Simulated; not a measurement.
CH3FSSi, SMILES `FC1[SiH2]S1`. Total charge 0; spin multiplicity 1.

Z-matrix (Å, degrees):
```
C
Si 1 1.856
S 1 1.839 2 69.1
F 1 1.366 2 119.7 3 107.4
H 1 1.087 2 123.7 3 -104.2
H 2 1.480 1 120.9 3 105.6
H 2 1.477 1 117.5 3 -107.0
```

**Question.** List the harmonic frequencies (cm⁻¹, unscaled) at PBE0-D4/def2-TZVP. (Best estimate.)

**Answer.** The program gave: 271, 342, 505, 559, 582, 625, 681, 786, 949, 1001, 1109, 1317, 2251, 2276, 3157.

**Question.** Is this a minimum?

**Answer.** Yes, all 15 modes are real.

**Question.** Give the ideal-gas thermochemistry at 298.15 K and 1 bar (rigid rotor, harmonic oscillator; point group C1, symmetry number 1).

**Answer.** Zero-point energy 98.2 kJ/mol; H(298) − E = 113.0 kJ/mol; entropy 297.4 J/(mol·K), of which translation 165.5, rotation 108.0, vibration 23.8; G(298) − E = 24.3 kJ/mol.

Wall-clock times of runs on this molecule (7 atoms): PBE0-D4/def2-TZVP relaxation, 22 s; PBE0-D4/def2-TZVP vibrational analysis, 97 s. They ran on 2 threads of Arm Neoverse V1. The hosts were shared with other jobs. The program was a development build.
